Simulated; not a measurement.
The gradient vanishes at this geometry of GaH4.

```xyz
5

Ga     0.0000     0.0000     0.0000
H      1.6437     0.0000     0.0000
H      0.0000     1.6437     0.0000
H     -1.6437     0.0000     0.0000
H      0.0000    -1.6437     0.0000
```
Charge 0, spin multiplicity 2.

A frequency calculation with Hartree-Fock/def2-TZVP, unrestricted follows. What does it show?

Saddle of order 3, 823i, 823i, 556i cm⁻¹. Harmonic wavenumbers (cm⁻¹): 823i, 823i, 556i, 653, 930, 1163, 1625, 1625, 1770. The lowest imaginary mode moves mainly H3, H5. Stepping along it and relaxing lowers the energy by 128.4 kJ/mol: it ends as separated GaH3 + H (closest contact H3···H4 5.1 Å), SMILES [GaH3].[H], and the point group is then C2v (no bound minimum reached, the pieces drift apart). At the final point <S²> = 0.75. At the end point: Which piece holds the spin is not read from the run. At the end point: Distances between the pieces and their soft modes are only loosely converged.
